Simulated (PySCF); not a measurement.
[Co(H2O)2(NH3)4]3+ (charge 3, multiplicity 3), TPSSh-D3(BJ)/def2-TZVP // r2SCAN-D4/def2-SVP in PySCF 2.14.0. The run hit its time limit unfinished.

```python
import json, numpy as np
from pyscf import gto, dft
from fastk import lowrank_exchange
atoms = """
Co     0.089795     0.090092     0.026441
O     -1.605645    -1.118906     0.325591
H     -2.476412    -0.905612     0.713674
H     -1.677044    -2.051730     0.044328
O      0.390737    -1.124676    -1.620450
H      1.121534    -1.744213    -1.815883
H     -0.238174    -1.250707    -2.358723
N      1.805374     1.193330    -0.424050
H      2.627429     1.020772     0.172644
H      1.683059     2.216886    -0.408129
H      2.128281     0.981611    -1.380672
N     -0.469885     1.130711     1.761404
H     -1.319403     1.708289     1.681793
H      0.251131     1.780118     2.112244
H     -0.663256     0.502992     2.556231
N     -0.996708     1.311726    -1.099300
H     -1.081427     2.283127    -0.764975
H     -1.962036     0.962282    -1.198180
H     -0.630260     1.389050    -2.060646
N      1.166135    -1.156419     1.139909
H      0.547792    -1.859125     1.574016
H      1.678141    -0.720362     1.921345
H      1.875759    -1.695847     0.622232
"""
def scf(charge, spin, dm0=None):
    mol = gto.M(atom=atoms, basis='def2-tzvp', ecp={}, charge=charge, spin=spin, verbose=4, max_memory=5040)
    mf = dft.KS(mol, xc='tpssh').density_fit(auxbasis="def2-universal-jkfit")
    mf.disp = 'd3bj'
    mf.grids.level = 3
    mf.conv_tol = 1e-8
    mf.max_cycle = 120
    mf.level_shift = 0.25
    mf.kernel(dm0)
    if not mf.converged:
        mf = mf.newton().run(mf.mo_coeff, mf.mo_occ).undo_soscf()
    return mf
mf = scf(3, 2)
lowrank_exchange(mf)  # same exchange matrices as the stock routine, built faster for response steps
mo, _, stable, _ = mf.stability(return_status=True)
if not stable:
    mf.kernel(mf.make_rdm1(mo, mf.mo_occ))
e, occ = np.ravel(mf.mo_energy), np.ravel(mf.mo_occ)
ev = 27.211386245988
occupied, empty = np.sort(e[occ > 0]) * ev, np.sort(e[occ == 0]) * ev
print("highest occupied levels (eV):", np.round(occupied[-6:], 3))
print("lowest empty levels (eV):", np.round(empty[:6], 3))
res = dict(converged=bool(mf.converged), energy=mf.e_tot, dispersion=float(mf.get_dispersion()) if mf.do_disp() else 0.0, nlc=bool(mf.do_nlc()), nao=mf.mol.nao, cycles=mf.cycles,
           occupied=occupied[-8:].tolist(), empty=empty[:8].tolist(), dipole=mf.dip_moment().tolist(), s2=float(mf.spin_square()[0]),
           mulliken=mf.mulliken_pop(verbose=3)[1].tolist(), meta_lowdin=mf.mulliken_meta(verbose=3)[1].tolist())
res["spin_pop"] = mf.mulliken_spin_pop(verbose=3)[1].tolist()
json.dump(res, open("result.json", "w"))
```

The last lines of the output:

```
  HOMO = -0.748321556838  LUMO = -0.410127007071  gap/eV = 9.20274
cycle= 119 E= -1761.08691094724  delta_E= -1.28e-07  |g|= 0.000401  |ddm|= 0.00136
  alpha nocc = 43  HOMO = -0.748326685671216  LUMO = -0.350673445326958
  beta  nocc = 41  HOMO = -0.776936597129103  LUMO = -0.410143179591174
  HOMO = -0.748326685671  LUMO = -0.410143179591  gap/eV = 9.20244
cycle= 120 E= -1761.08691104418  delta_E= -9.69e-08  |g|= 0.00038  |ddm|= 0.0011
SCF not converged.
SCF energy = -1761.08691104418 after 120 cycles  <S^2> = 2.0471128  2S+1 = 3.0312458

******** <class 'pyscf.soscf.newton_ah.SecondOrderDFUKS'> ********
method = SecondOrderDFUKS
initial guess = minao
damping factor = 0
level_shift factor = 0.25
DIIS = <class 'pyscf.scf.diis.CDIIS'>
diis_start_cycle = 1
diis_space = 8
diis_damp = 0
SCF conv_tol = 1e-08
SCF conv_tol_grad = None
SCF max_cycles = 120
direct_scf = False
number electrons alpha = 43  beta = 41
XC library pyscf.dft.libxc version 7.1.2
    S. Lehtola, C. Steigemann, M. J. T. Oliveira, and M. A. L. Marques,  SoftwareX 7, 1–5 (2018)
XC functionals = tpssh
    V. N. Staroverov, G. E. Scuseria, J. Tao, and J. P. Perdew,  J. Chem. Phys. 119, 12129 (2003)
radial grids:
    Treutler-Ahlrichs [JCP 102, 346 (1995); DOI:10.1063/1.469408] (M4) radial grids

becke partition: Becke, JCP 88, 2547 (1988); DOI:10.1063/1.454033
grids dens level: 3
symmetrized grids: False
small_rho_cutoff = 0
******** <class 'pyscf.df.df_jk.DFUKS'> Newton solver flags ********
SCF tol = 1e-08
conv_tol_grad = None
max. SCF cycles = 120
direct_scf = False
max_cycle_inner = 12
max_stepsize = 0.05
ah_start_tol = 1e+09
ah_level_shift = 0
ah_conv_tol = 1e-12
ah_lindep = 1e-14
ah_start_cycle = 1
ah_max_cycle = 40
ah_grad_trust_region = 2.5
kf_interval = 4
kf_trust_region = 5
canonicalization = True
Set conv_tol_grad to 0.0001
  alpha nocc = 43  HOMO = -0.748308066229057  LUMO = -0.600605728554049
  beta  nocc = 41  HOMO = -0.776881498626602  LUMO = -0.660089752323106
  HOMO = -0.748308066229  LUMO = -0.660089752323  gap/eV = 2.40054
Initial guess E= -1761.08691104418  |g|= 0.000380442
macro= 0  E= -1761.08691176852  delta_E= -7.24339e-07  |g|= 0.000193524  2 KF 15 JK
macro= 1  E= -1761.08691176852  delta_E= -1.81899e-12  |g|= 3.00349e-05  1 KF 2 JK
Canonicalize SCF orbitals
macro X = 2  E=-1761.08691176852  |g|= 3.00349e-05  total 4 KF 20 JK
converged SCF energy = -1761.08691176852  <S^2> = 2.0469338  2S+1 = 3.0311277
```
